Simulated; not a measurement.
Task: These are the eigenvalues of the occupied orbitals of an atom or ion with whole-number occupations (Ry). All-electron calculation, Dirac Kohn-Sham, Wu-Cohen GGA, spin-unpolarised, spherical densities, finite nucleus; Fermi nuclear charge, rms radius of each element as measured or else 0.836 A^(1/3) + 0.57 fm. Program: a radial shooting solver on a logarithmic mesh with Libxc functionals.

| orbital | eigenvalue |
|---|---|
| 1s1/2 | -8726.161 |
| 2s1/2 | -1636.560 |
| 2p1/2 | -1580.604 |
| 2p3/2 | -1283.755 |
| 3s1/2 | -414.6104 |
| 3p1/2 | -388.7204 |
| 3p3/2 | -320.1361 |
| 3d3/2 | -278.5559 |
| 3d5/2 | -264.7182 |
| 4s1/2 | -106.3294 |
| 4p1/2 | -94.54219 |
| 4p3/2 | -76.56126 |
| 4d3/2 | -57.63946 |
| 4d5/2 | -54.34235 |
| 4f5/2 | -29.46202 |
| 4f7/2 | -28.59480 |
| 5s1/2 | -23.75550 |
| 5p1/2 | -19.12596 |
| 5p3/2 | -14.80901 |
| 5d3/2 | -7.99332 |
| 5d5/2 | -7.35126 |
| 6s1/2 | -3.61892 |
| 6p1/2 | -2.27338 |
| 6p3/2 | -1.57195 |
| 5f5/2 | -0.31549 |
| 7s1/2 | -0.31369 |
| 6d3/2 | -0.18354 |

Which element is it, and in what charge state? The configuration may be excited. Open shells, if any, fill j = l - 1/2 first.

Result: Z = 93, neptunium, charge 0: Np in [Rn] 5f4 6d1 7s2. The list shows which subshells hold electrons but not how many an open one holds; the 1s level, -4363.1 hartree, gives Z - s = 93.4 by -(Z - s)^2/2, which with screening and relativity narrows Z to a few neighbours, and the depths of the outer levels then fix element, charge and occupations together.

The run behind this took 0.2 s of wall time on one thread of Arm Neoverse V2. The host was shared, so the time is rough.
